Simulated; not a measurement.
Input:

Input:
```yaml
crystal:
  periodic: [false, false, false]
  atoms:
    - {symbol: Pb, position_ang: [-0.00119146, 0.00638157, 0.63746618]}
    - {symbol: Cl, position_ang: [0.89090641, 1.01631851, -1.54608692]}
    - {symbol: Cl, position_ang: [-0.88515935, -1.04710020, -1.52874995]}
basis:
  gaussian:
    orbitals: def2-TZVPD
hamiltonian:
  xc: {name: wB97X-V}
total_charge: 1
magnetization: {spin_polarized: true, initial_magnetization: 1}
output: {forces: true}
```

Q: Which total energy does the run end on?

A: -1112.88459 Eh (wB97X-V/def2-TZVPD). The basis has 148 functions.
